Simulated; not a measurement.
Species: the antimony ion Sb3+. Configuration: [Ar] 3d10 4s2 4p5 4d10 5s2 5d1 (not the ground configuration). Method: Dirac Kohn-Sham, BLYP, spin-unpolarised, spherical densities, finite nucleus; open shells are shared between the two j in proportion to 2j + 1; Fermi nuclear charge, rms radius 4.6802 fm; computed with a radial shooting solver on a logarithmic mesh with Libxc functionals.

X-ray form factor f0, the Fourier transform of the density (f0(0) = 48):

sin(theta)/lambda (1/angstrom)  f0 (electrons)
0.05                                    47.320
0.1                                     45.530
0.15                                    43.132
0.2                                     40.515
0.25                                    37.880
0.3                                     35.322
0.4                                     30.650
0.5                                     26.756
0.6                                     23.677
0.8                                     19.467
1                                       16.696
1.25                                    13.863
1.5                                     11.327
2                                        7.655

Timing: the run behind this took 0.18 s (wall time) on one thread (processor not recorded).
